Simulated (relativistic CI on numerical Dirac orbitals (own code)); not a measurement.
Radial Dirac CI calculation of La.

Command:

```sh
python run_levels.py task.json out
```

Input:

```
atom La  Z=57  charge=0  electrons=57
nucleus A=139  rms_radius_fm=4.8550
hamiltonian dirac-coulomb  breit=on  qed=on  c_scale=1
orbitals kli  potential=per-configuration
slater_scale 1
correlation none
mixing on
grid step=0.0125 r_max=259.4
scf mixing=0.4 start=green max_iterations=96 tolerance=2e-08 node_fill=5
configurations
  [Xe] 5d 6s2
end
```

Output:

```
SCF 1: [Xe] 5d 6s2
 iter      energy (Ha)   residual   last orbital (Ha)
    1     -8491.220430   1.12e+00     -0.14136
    2     -8493.017712   5.38e-01     -0.16691
    3     -8492.812174   1.10e-01     -0.18904
    4     -8492.816825   2.57e-02     -0.19790
    5     -8492.813375   5.25e-03     -0.20164
    6     -8492.812879   1.10e-03     -0.20345
    7     -8492.814575   3.08e-04     -0.20423
    8     -8492.814696   4.89e-05     -0.20449
    9     -8492.814675   5.20e-06     -0.20449
   10     -8492.814681   3.23e-07     -0.20449
   11     -8492.814682   1.66e-07     -0.20449
   12     -8492.814681   2.85e-08     -0.20449
   13     -8492.814681   1.10e-08     -0.20449
orbital energies (Ha): 4d3/2 -3.4843  4d5/2 -3.3848  5s -1.3324  5p1/2 -0.8245  5p3/2 -0.7461  6s -0.2045  5d3/2 -0.1556  5d5/2 -0.1516
configuration averages (Ha): Dirac-Coulomb, Breit, QED
  5d                           -8492.814681    6.862448    4.623455
levels: no., configuration, term, J, E (cm-1), weight
   1 5d                     2D   3/2              0.0  1.00
   2 5d                     2D   5/2           1917.4  1.00
lowest total energy -8481.334020 Ha
end: converged
```

Against the reference input this run has: node fill of the KLI weights 5. The reference run ends at -8482.025640 Ha with Breit and QED terms. The iteration limit was 96 against 150. This setting is bad on purpose; its numbers may not be properties of the ion.

With so few configurations and no correlation, terms lie too far apart (by 10 to 50 % or more near neutrality), their order can be wrong, and levels of other configurations are missing.

Run time about 0.11 s of CPU on one thread of Neoverse-V2 (shared host).
